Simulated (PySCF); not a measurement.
**The potential of point charges around `CC[C@@H]1CO[SiH2]C(=O)[SiH2]1`**

Species: `CC[C@@H]1CO[SiH2]C(=O)[SiH2]1`. Coordinates (GFN2-xTB, Å) and charges (e) from the PBE0/pcSseg-1 density (PySCF):

| atom | x | y | z | Mulliken | IAO | Hirshfeld | ESP-fitted |
| --- | --- | --- | --- | --- | --- | --- | --- |
| C1 | 2.739 | -0.498 | -0.707 | -0.2587 | -0.4147 | -0.1148 | -0.2893 |
| C2 | 1.872 | 0.125 | 0.378 | -0.2436 | -0.2444 | -0.0644 | +0.1401 |
| C3 | 0.432 | 0.375 | -0.076 | -0.6066 | -0.3850 | -0.1148 | -0.1045 |
| C4 | -0.318 | 1.123 | 1.032 | +0.1785 | -0.0399 | +0.0099 | -0.0946 |
| O5 | -1.586 | 1.567 | 0.638 | -0.6380 | -0.6484 | -0.2268 | -0.3807 |
| Si6 | -2.934 | 0.717 | 0.340 | +0.8475 | +0.9484 | +0.3891 | +0.4904 |
| C7 | -2.363 | -0.778 | -0.743 | -0.2580 | -0.1228 | -0.0092 | +0.2130 |
| O8 | -3.077 | -1.404 | -1.501 | -0.3337 | -0.3557 | -0.2147 | -0.3964 |
| Si9 | -0.487 | -1.232 | -0.568 | +0.6385 | +0.6497 | +0.3148 | +0.3193 |
| H10 | 3.772 | -0.564 | -0.372 | +0.1211 | +0.1461 | +0.0448 | +0.0805 |
| H11 | 2.711 | 0.107 | -1.610 | +0.1140 | +0.1395 | +0.0416 | +0.0649 |
| H12 | 2.393 | -1.499 | -0.951 | +0.1240 | +0.1359 | +0.0379 | +0.0757 |
| H13 | 2.319 | 1.076 | 0.684 | +0.1196 | +0.1303 | +0.0383 | -0.0047 |
| H14 | 1.865 | -0.527 | 1.255 | +0.1183 | +0.1285 | +0.0353 | -0.0168 |
| H15 | 0.465 | 1.049 | -0.940 | +0.1499 | +0.1416 | +0.0370 | +0.0768 |
| H16 | 0.243 | 2.023 | 1.316 | +0.1200 | +0.1463 | +0.0445 | +0.1089 |
| H17 | -0.403 | 0.487 | 1.922 | +0.1034 | +0.1154 | +0.0344 | +0.0773 |
| H18 | -3.533 | 0.156 | 1.555 | -0.1072 | -0.1465 | -0.0778 | -0.0981 |
| H19 | -3.738 | 1.704 | -0.354 | -0.0955 | -0.1153 | -0.0669 | -0.0876 |
| H20 | -0.013 | -1.795 | -1.831 | -0.0474 | -0.0981 | -0.0665 | -0.0864 |
| H21 | -0.369 | -2.196 | 0.535 | -0.0463 | -0.1109 | -0.0721 | -0.0879 |

Points outside the species (Å): A (-9.3, -4.2, 0.8); B (0.9, 4.4, -4.8); C (2.7, 1.0, 4.6); D (-1.0, -2.4, -4.4); E (3.9, 1.2, -3.7).

Problem. Find the potential V = 14.3996 V·Å × Σ q/r of each set of charges at these points.

Solution. In volts:

```csv
point,nearest atom,distance (Å),Mulliken,IAO,Hirshfeld,ESP-fitted
A,O8,7.20,-0.098,-0.052,-0.059,-0.082
B,H15,5.13,-0.104,-0.055,+0.008,+0.040
C,H14,3.77,+0.258,+0.187,+0.132,+0.209
D,H20,2.82,-0.269,-0.238,-0.170,-0.234
E,H11,2.64,+0.158,+0.110,+0.094,+0.147
```

Problem. How far are the other sets from the ESP-fitted one at these points?

Solution. Root-mean-square difference: IAO 0.049 V, Hirshfeld 0.054 V, Mulliken 0.071 V. The ESP scheme is a least-squares fit of atom-centred charges to the potential on four shells outside the van der Waals surface, with the total charge fixed.

Problem. What energy would a point charge of +3 e have at D in the field of the ESP charges, leaving out polarisation?

Solution. -0.701 eV = -67.6 kJ/mol, an attraction.

The structure is a single GFN2-xTB conformer in the gas phase; no vibrational or solvent corrections.

Run time: the PBE0/pcSseg-1 NMR shielding run behind this (21 atoms in its input) took 1.9 min on one thread of Arm Neoverse N1, with a peak memory of 1.1 GiB. The host was shared with other jobs, which can slow a run.
